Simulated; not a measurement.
Reactions of C3H6BClO (`C=CB(Cl)CO`).

Program: an electronic-structure code. Geometries: PBE0-D4/def2-TZVP. ΔE: electronic, gas phase. CCSD(T)/CBS adds triple-zeta CCSD(T) − MP2 to the extrapolated MP2 energy (def2 sets, frozen cores). Functionals use def2-TZVPP. B3LYP here is the variant with VWN-RPA as its local correlation; programs differ in this. For Ge, Se outer-core shells are correlated without core-valence functions, which leaves a few kJ/mol of doubt a bond. Scalar relativity is left out up to krypton. Each species was taken in one conformer, which may not be the lowest.

```json
{"reaction": "`C=CB(Cl)CO` + `[GeH3][SeH]` → `C=C[Se][GeH3]` + `OCBCl`", "B3LYP-D4 (kcal/mol)": "13.6"}
{"reaction": "`C=CB(Cl)CO` + `OB[SiH3]` → `OCOB[SiH3]` + `C=CBCl`", "B3LYP-D4 (kcal/mol)": "9.7"}
{"reaction": "`C=CB(Cl)CO` + `NCS` → `NCSCO` + `C=CBCl`", "B3LYP-D4 (kcal/mol)": "2.6"}
{"reaction": "`C=CB(Cl)CO` + `BN[SiH3]` → `BN([SiH3])C=C` + `OCBCl`", "B3LYP-D4 (kcal/mol)": "14.1"}
```

(1) Give the CCSD(T)/CBS values in the same order. (Estimate.)

Largest T1 diagnostic: 0.014, for `OB[SiH3]`.

Results:

(1) The calculation gave: 13.6, 10.7, 3.1, 14.8 kcal/mol.

Wall-clock times of runs on species here: PBE0-D4/def2-TZVP vibrational analysis (9 runs), 32 s to 3.2 min each. They ran on 2 to 4 threads of various AMD EPYC and Arm Neoverse processors (where recorded), plus one NVIDIA H100 GPU for one of the runs. Some shared hosts and GPUs; development build.
